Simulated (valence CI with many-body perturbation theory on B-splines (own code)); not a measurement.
Results of a calculation; reference values are marked as such.
## Hyperfine factors and g values of No⁵¹⁺

Level of theory: relativistic CI+MBPT: five valence electrons over a frozen Dirac-Fock core [Kr] 4d10, radial functions for each j: 7 s, 7 p, 7 d, 7 f, 4 g, 2 h, with the one-electron correlation potential Σ1 (screened to all orders), the two-electron term Σ2, the three-electron term Σ3, Breit, model QED; selected single and double excitations, second order for the rest, scaled by the run's own slope (own B-spline code, finite nucleus).

No measured spectrum was set against this ion. As an estimate, large intervals hold to a few tenths of a per cent, small ones and those within an open d or f shell to about a per cent. Among the levels kept, up to 510 cm⁻¹ of a level comes from second order outside the variational space, and about a tenth of that is noise between levels of different J, which matters for small intervals. Only levels of the ground parity were solved; by the run's estimate the other parity begins above the list, which can be wrong where configurations are misplaced.

A/g_I is the dipole constant over the nuclear g factor μ/I (μ in nuclear magnetons, uniformly magnetised nucleus), B/Q the quadrupole constant per barn. Both hold the static response of the core; the bare values leave it out. Large factors of s and p1/2 electrons are usually good to 5 to 10 %; those of open d and f shells near neutrality can be off by tens of per cent, and small factors of p3/2, d and f electrons come from cancelling terms and can be off by a factor of two or in sign, in half-filled shells by more. B is blank for J = 1/2, where it vanishes, and for nearly pure S terms. Energies count from the lowest level.

Levels are named by their leading jj configuration (3d3/2^4 stands for four electrons in 3d with j = 3/2), which in mixed levels can hold well under half, so a name can repeat and another be missing. Letters in brackets count levels of one name in rising energy.

| Level | E (eV) | g | A/g_I (MHz) | A/g_I bare | B/Q (MHz/b) | B/Q bare |
| --- | --- | --- | --- | --- | --- | --- |
| (4f5/2^5) J=5/2 | 0.000 | 0.755 | 20100 | 19400 | -20300 | -18500 |
| (4f5/2^4 4f7/2) J=7/2 [a] | 20.830 | 0.974 | 13700 | 13900 | -16800 | -15400 |
| (4f5/2^4 4f7/2) J=5/2 [a] | 22.392 | 0.908 | 16300 | 16300 | -12000 | -10800 |
| (4f5/2^4 4f7/2) J=3/2 [a] | 23.347 | 0.835 | 19400 | 19300 | -6010 | -5300 |
| (4f5/2^4 4f7/2) J=1/2 | 25.451 | -0.056 | 45100 | 41200 |  |  |
| (4f5/2^4 4f7/2) J=15/2 | 26.414 | 0.989 | 14300 | 14700 | 4880 | 3940 |
| (4f5/2^4 4f7/2) J=9/2 [a] | 27.234 | 1.002 | 13600 | 14000 | -7680 | -7120 |
| (4f5/2^4 4f7/2) J=11/2 [a] | 28.847 | 0.998 | 14000 | 14400 | -1200 | -1270 |
| (4f5/2^4 4f7/2) J=13/2 | 29.563 | 0.989 | 14300 | 14600 | -1330 | -1510 |
| (4f5/2^4 4f7/2) J=7/2 [b] | 31.218 | 1.065 | 12000 | 12700 | 1190 | 1020 |
| (4f5/2^4 4f7/2) J=9/2 [b] | 34.139 | 1.072 | 12200 | 12900 | 13800 | 12400 |
| (4f5/2^4 4f7/2) J=5/2 [b] | 36.358 | 1.241 | 7390 | 8870 | 3010 | 2590 |
| (4f5/2^4 4f7/2) J=11/2 [b] | 37.687 | 1.099 | 11800 | 12700 | 26300 | 23600 |
| (4f5/2^4 4f7/2) J=3/2 [b] | 38.998 | 1.491 | -685 | 1730 | 11400 | 10200 |
| (4f5/2^3 4f7/2^2) J=9/2 [a] | 45.717 | 1.029 | 11700 | 12000 | -13100 | -12000 |
| (4f5/2^3 4f7/2^2) J=5/2 [a] | 46.778 | 0.912 | 16500 | 16500 | -13700 | -12400 |
| (4f5/2^3 4f7/2^2) J=15/2 [a] | 47.846 | 1.055 | 12400 | 13000 | -3130 | -3200 |
| (4f5/2^3 4f7/2^2) J=3/2 [a] | 48.257 | 0.761 | 20200 | 19500 | 302 | 186 |
| (4f5/2^3 4f7/2^2) J=11/2 [a] | 48.361 | 1.041 | 12100 | 12500 | -9270 | -8490 |
| (4f5/2^3 4f7/2^2) J=7/2 [a] | 48.526 | 1.050 | 10900 | 11300 | 175 | 166 |
| (4f5/2^3 4f7/2^2) J=1/2 | 48.857 | 0.197 | 42200 | 40000 |  |  |
| (4f5/2^3 4f7/2^2) J=13/2 [a] | 49.214 | 1.046 | 12300 | 12900 | -6830 | -6370 |
| (4f5/2^3 4f7/2^2) J=17/2 [a] | 49.933 | 1.016 | 13100 | 13500 | 12700 | 11300 |
| (4f5/2^4 4f7/2) J=7/2 [c] | 50.022 | 1.254 | 7380 | 8970 | 26800 | 24000 |
| (4f5/2^3 4f7/2^2) J=5/2 [b] | 51.643 | 1.149 | 8050 | 8840 | 1730 | 1630 |
| (4f5/2^3 4f7/2^2) J=7/2 [b] | 52.061 | 0.993 | 14600 | 15000 | -1720 | -1570 |
| (4f5/2^3 4f7/2^2) J=9/2 [b] | 52.592 | 1.079 | 11000 | 11700 | 11400 | 10200 |
| (4f5/2^3 4f7/2^2) J=15/2 [b] | 53.370 | 1.002 | 13500 | 13900 | 2360 | 2100 |
| (4f5/2^3 4f7/2^2) J=19/2 | 53.695 | 1.026 | 13100 | 13600 | 19500 | 17400 |
| (4f5/2^3 4f7/2^2) J=9/2 [c] | 53.796 | 1.033 | 12700 | 13200 | -944 | -900 |
| (4f5/2^3 4f7/2^2) J=21/2 | 53.854 | 1.028 | 13100 | 13700 | 26000 | 23200 |
| (4f5/2^3 4f7/2^2) J=3/2 [b] | 53.889 | 1.569 | -6480 | -4290 | 8540 | 7650 |
| (4f5/2^3 4f7/2^2) J=17/2 [b] | 54.574 | 0.997 | 14000 | 14400 | -295 | -256 |
| (4f5/2^3 4f7/2^2) J=11/2 [b] | 54.606 | 1.015 | 13600 | 14100 | -1580 | -1500 |
| (4f5/2^3 4f7/2^2) J=13/2 [b] | 54.785 | 1.000 | 14200 | 14600 | -734 | -679 |
| (4f5/2^3 4f7/2^2) J=13/2 [c] | 55.405 | 1.014 | 13200 | 13600 | 939 | 831 |
| (4f5/2^3 4f7/2^2) J=11/2 [c] | 56.522 | 1.115 | 10100 | 11000 | 23100 | 20700 |
| (4f5/2^3 4f7/2^2) J=9/2 [d] | 56.546 | 1.050 | 12700 | 13300 | 1940 | 1690 |
| (4f5/2^3 4f7/2^2) J=5/2 [c] | 56.924 | 0.845 | 18700 | 18500 | 9520 | 8510 |
| (4f5/2^3 4f7/2^2) J=15/2 [c] | 58.461 | 1.065 | 11900 | 12600 | 7900 | 6800 |

Cost: the calculation behind this took 7 min on one thread of Intel Xeon at 2.3 GHz. The host was shared with other jobs.
